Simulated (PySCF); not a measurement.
Start geometry of `C[Si](C)(F)[GeH3]` from a GFN2-xTB structure with every atom displaced at random (by about 0.01 Å) (Å):
```
atom  x, y, z in Å
C1    -1.2193   -1.4917    0.3730
Si2   -0.2644    0.0880   -0.0904
C3    -0.8529    1.6151    0.8753
F4    -0.5804    0.3971   -1.6491
Ge5    2.0566   -0.2150   -0.0120
H6    -2.3140   -1.2945    0.2863
H7    -0.9740   -2.2902   -0.2941
H8    -1.0122   -1.7781    1.3804
H9    -1.8839    1.8361    0.7219
H10   -0.7038    1.4748    1.9628
H11   -0.2706    2.4927    0.6026
H12    2.7495   -0.3769   -1.3149
H13    2.4714   -1.3943    0.7782
H14    2.7908    0.9218    0.6521
```

What comes out of this run: PySCF 2.14.0, PBE0-D3(BJ)/def2-SVP geometry optimisation, gas phase?

```
atom  x, y, z in Å
C1    -1.2215   -1.3643   -0.1284
Si2   -0.2244    0.2150   -0.1183
C3    -0.8704    1.4356    1.1392
F4    -0.3693    0.9038   -1.6008
Ge5    2.0945   -0.2189    0.2193
H6    -2.2796   -1.1491   -0.3481
H7    -0.8494   -2.0691   -0.8871
H8    -1.1696   -1.8599    0.8541
H9    -1.9542    1.5915    1.0203
H10   -0.6883    1.0642    2.1608
H11   -0.3668    2.4088    1.0383
H12    2.6934   -1.0382   -0.9399
H13    2.3008   -1.0265    1.5189
H14    2.9004    1.0884    0.3507
```

The energy falls by 0.267 eV over 14 energy and gradient evaluations, the largest force component goes from 0.0365 to 4.4e-04 Eh/bohr, and the atoms move by 0.424 Å rms after alignment. The bond that changes most is Ge5–H13 (ends: germanium bonded to Si and 3 H; Ge–H hydrogen), which lengthens by 0.065 Å. Bonds longer at the end by more than 0.005 Å: 9 of 13; shorter: 3. Among the angles that change most is Si2–Ge5–H12, from 116.6° to 111.6°. Among the dihedrals that turn most is C3–Si2–Ge5–H12, from -128° to -171°. Rotational constants go from 3235, 1339, 1287 to 3239, 1309, 1278 MHz. The orientation of the end geometry is arbitrary; only internal coordinates are fixed.

The run used 137 basis functions and 88 SCF cycles in all. The run took 1.9 min of wall time on one thread, Intel Xeon Platinum 8488C (x86_64), shared host with 96 logical CPUs at a one-minute load of 50, and the process peaked at 0.54 GiB of memory.

No PBE0-D3(BJ)/def2-SVP frequencies stand behind this structure, so it isn't proved a minimum.
